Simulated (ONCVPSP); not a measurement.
Th (Z = 90): excitation energies, all-electron against ONCV

Th (Z = 90), optimised norm-conserving Vanderbilt (ONCV), made with ONCVPSP 4.0.1 (PBE, scalar-relativistic). Core [Xe] 4f14 5d10, reference 6s2 6p6 6d2 7s2. Waves: 6s+7s: rc 2.65 bohr, ncon 4, nbas 8, qcut 4.4 1/bohr, 2 projectors; 6p: rc 2.35 bohr, ncon 5, nbas 8, qcut 5.3 1/bohr, 2 projectors, debl 0.6 Ha; 6d: rc 3.65 bohr, ncon 4, nbas 9, qcut 4.6 1/bohr, 2 projectors, debl 2.9 Ha; f scattering state at 0.21 Ha: rc 3.60 bohr, ncon 4, nbas 8, qcut 3.3 1/bohr, 2 projectors, debl 1.5 Ha. Local part: polynomial inside 2.15 bohr (lpopt 5, dvloc0 0 Ha). Core correction: Teter function fitted to the true core (icmod 2), fcfact 0.65.

In the p channel the program set the typed energies aside and used -0.857, 0.250 Ha. In the f channel the program set the typed energies aside and used -0.140, 1.360 Ha.

Energies are relative to the spin-unpolarised reference configuration 6s2 6p6 6d2 7s2; without spin polarisation the order of configurations can differ from experiment.

| valence configuration | charge | ΔE all-electron (eV) | error AE − PS (meV) |
| --- | --- | --- | --- |
| 6s2 6p6 6d2 7s1 | +1 | 6.886 | -4.6 |
| 6s2 6p6 6d2 7s0 | +2 | 19.070 | -18 |
| 6s2 6p6 6d1 7s0 | +3 | 37.888 | -11 |
| 5f1 6s2 6p6 6d1 7s1 | +1 | 6.634 | +784 |

These tests converged, but a pseudo level misses the all-electron one widely, so the file describes the atom poorly there or has found another state: 5f1 6s2 6p6 6d1 7s1: 5f by 1.7 eV.

Note: no bound ghost flagged; GHOST(+) flagged for s at 64.1 eV.

Cost: the ONCVPSP run behind this needed 9.5 s of wall time on one thread (processor not recorded).
